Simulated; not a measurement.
All-electron atom: Mt in [Rn] 5f14 6d7 7s2 (a chosen configuration; the ground configuration is not known). Method: Dirac Kohn-Sham, PBEsol, spin-unpolarised, spherical densities, point nucleus; open shells are shared between the two j in proportion to 2j + 1; computed with a radial shooting solver on a logarithmic mesh with Libxc functionals.

Spin-orbit splittings of the eigenvalues, e(l+1/2) - e(l-1/2), with zeta = 2 splitting/(2l+1) and mean radii in bohr:

| shell | occ. | splitting (eV) | zeta (eV) | <r> j=l-1/2 | <r> j=l+1/2 |
|---|---|---|---|---|---|
| 2p | 6 | 9332 | 6222 | 0.03315 | 0.04606 |
| 3p | 6 | 2243 | 1496 | 0.1038 | 0.1268 |
| 3d | 10 | 394.5 | 157.8 | 0.1082 | 0.1145 |
| 4p | 6 | 632.0 | 421.4 | 0.2362 | 0.2787 |
| 4d | 10 | 104.4 | 41.78 | 0.2704 | 0.2819 |
| 4f | 14 | 30.36 | 8.676 | 0.2616 | 0.2670 |
| 5p | 6 | 176.9 | 117.9 | 0.4880 | 0.5732 |
| 5d | 10 | 25.26 | 10.11 | 0.6110 | 0.6374 |
| 5f | 14 | 4.912 | 1.403 | 0.7684 | 0.7880 |
| 6p | 6 | 33.69 | 22.46 | 1.080 | 1.329 |
| 6d | 7 | 2.211 | 0.8845 | 1.887 | 2.071 |

The run behind this needed 0.29 s of wall time on one thread (processor not recorded).
